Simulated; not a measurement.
Starting geometry of a relaxation: [HfCl3(OSiH3)]+, multiplicity 2.

```xyz
9

Hf     0.3127     0.6372     1.2993
Cl     2.1139     1.6961     2.1527
Cl    -0.7906    -0.2318     3.0451
Cl    -1.0368     2.2252     0.4087
O      0.6556    -0.5710    -0.0582
Si    -0.1748    -0.8969    -1.4407
H     -1.5477    -1.2845    -1.0613
H      0.6212    -1.9764    -2.1352
H     -0.1536     0.4021    -2.2104
```
Charge +1, spin multiplicity 2.

Task: Does this structure survive relaxation with PBE0/def2-TZVP with def2 ECPs, unrestricted, and what comes out?

Result: After 29 energy evaluations the energy has fallen by 19.2 kcal/mol and the structure survives with its intended bonds, and the centre is tetrahedral. The Hf1–O5–Si6 angle opens to nearly linear, so the non-bonded Hf1···Si6 contact, short enough at the start to pass the distance rule for a bond, lengthens (3.18 → 3.66 Å). The end point (Cs): minimum.

Final distances Hf1–Cl2 2.295 Å, Hf1–Cl3 2.304 Å, Hf1–Cl4 2.295 Å, Hf1–O5 2.042 Å; angles at Hf1 102, 108, 108, 112, 113, 113°.

No other multiplicity that converged ends lower. At the end point <S²> = 0.76. Spin–orbit coupling is left out, which matters for heavy atoms. Bonds are judged by distance (1.2 times the sum of covalent radii, 1.32 for bridging hydrogen, 1.5 where pieces are held stiffly; atoms across a flat four-ring of two O, N, S or halogen bridges, and doubly bridged s-block atoms, are not joined).
